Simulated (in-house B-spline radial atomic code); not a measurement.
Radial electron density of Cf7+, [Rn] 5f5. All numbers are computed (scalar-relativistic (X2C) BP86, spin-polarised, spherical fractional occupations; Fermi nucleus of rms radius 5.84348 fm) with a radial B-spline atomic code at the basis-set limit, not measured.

One-electron X2C: radii and densities carry no picture-change correction, so inner-shell <1/r> comes out high (for 1s by about 2 % at Z = 33, 5 % at 54, 10 % at 75, 30 % at 118) and <r> low.

Columns: r (bohr), 4πr²n(r) (electrons per bohr), bar.

```
0.000204    9.505 ##
0.000253     12.3 ###
0.000314    15.79 ####
0.000389    20.07 #####
0.000483     25.4 ######
0.000598    31.83 #######
0.000742    39.71 #########
 0.00092    49.13 ###########
 0.00114     60.2 ##############
 0.00141    72.86 ################
 0.00175    87.31 ####################
 0.00218    103.2 #######################
  0.0027    119.1 ###########################
 0.00335    134.4 ##############################
 0.00415    147.1 #################################
 0.00514    155.4 ###################################
 0.00638    157.7 ###################################
 0.00791    153.2 ##################################
 0.00981    143.1 ################################
  0.0122    131.5 ##############################
  0.0151    125.4 ############################
  0.0187    131.4 #############################
  0.0232    151.7 ##################################
  0.0288    178.8 ########################################
  0.0357    196.1 ############################################
  0.0442    190.2 ###########################################
  0.0548      167 #####################################
   0.068    153.8 ###################################
  0.0843    169.5 ######################################
   0.105    190.7 ###########################################
    0.13    174.9 #######################################
   0.161    133.7 ##############################
   0.199    121.4 ###########################
   0.247    139.5 ###############################
   0.307    129.1 #############################
    0.38    84.15 ###################
   0.471     53.8 ############
   0.585    48.14 ###########
   0.725    40.39 #########
   0.899    27.14 ######
    1.11    18.18 ####
    1.38    11.85 ###
    1.71    5.853 #
    2.13    1.723 
    2.64   0.2801 
    3.27  0.02216 
    4.05 0.0007523 
    5.02 7.911e-06
```

On this grid the curve has 4 maxima, near 0.00638, 0.0357, 0.105, 0.247 bohr.

The 6p down radial function P(r) = rR(r), positive near the nucleus:

```
r (bohr)          P
0.000314   0.001166
0.000483   0.002026
0.000742    0.00354
 0.00114   0.006267
 0.00175    0.01122
  0.0027    0.02036
 0.00415     0.0366
 0.00638    0.06446
 0.00981     0.1082
  0.0151     0.1653
  0.0232     0.2102
  0.0357     0.1772
  0.0548  -0.005631
  0.0843    -0.2498
    0.13    -0.1725
   0.199     0.2903
   0.307     0.2211
   0.471    -0.4957
   0.725    -0.1647
    1.11     0.8757
    1.71     0.8274
    2.64     0.2044
    4.05    0.01118
```

Time and hardware: the calculation behind this took 0.32 s on one thread (processor not recorded).
